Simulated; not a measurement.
Species: Xe. Configuration: [Xe].

All-electron calculation, Dirac Kohn-Sham, PBE, spin-unpolarised, spherical densities, point nucleus. Program: a radial shooting solver on a logarithmic mesh with Libxc functionals.

Energy parts (hartree):
part                        energy
total                  -7450.27001
kinetic                 7915.55470
electron-nucleus      -18116.42464
Hartree                 2937.81592
exchange-correlation    -187.21599

Orbitals (lengths in bohr, moments of r in powers of bohr; r(max) is where P^2 peaks):
orbital  occ.  eigenvalue (hartree)   <1/r>      <r>   r(max)
1s1/2       2             -1262.237   58.12  0.02665  0.01715
2s1/2       2             -196.3703   13.59   0.1142  0.09710
2p1/2       2             -184.4828   13.57  0.09621  0.07439
2p3/2       4             -172.5527   12.47   0.1020  0.07927
3s1/2       2             -40.16637   4.859   0.3061   0.2791
3p1/2       2             -35.22747   4.770   0.2962   0.2656
3p3/2       4             -32.96151   4.499   0.3078   0.2764
3d3/2       4             -24.27524   4.355   0.2787   0.2242
3d5/2       6             -23.79640   4.285   0.2824   0.2272
4s1/2       2              -7.24849   1.967   0.7167   0.6615
4p1/2       2              -5.50046   1.858   0.7459   0.6773
4p3/2       4              -5.04872   1.770   0.7737   0.7014
4d3/2       4              -2.22295   1.526   0.8707   0.7438
4d5/2       6              -2.15002   1.504   0.8816   0.7521
5s1/2       2              -0.72453  0.7049    1.863    1.626
5p1/2       2              -0.33390  0.5839    2.233    1.855
5p3/2       4              -0.28865  0.5516    2.353    1.940

The highest occupied level is 5p3/2 at -7.855 eV. Summed over all electrons, <r^2> = 61.01 bohr^2, which gives a Langevin (diamagnetic) susceptibility term of -48.3 x 10^-6 cm^3/mol. For comparison, the ionisation energy in NIST's Atomic Spectra Database is 12.130 eV (measured). In exact Kohn-Sham theory the highest level is minus the ionisation energy, but local and semilocal functionals leave it too shallow, through self-interaction and a potential that decays too fast; potentials with the right tail come closer.

Run on one thread of a shared host, so times are rough (Intel(R) Xeon(R) Platinum 8259CL CPU @ 2.50GHz): 0.21 s of CPU time, 0.21 s wall, 12 iterations on 2725 mesh points.
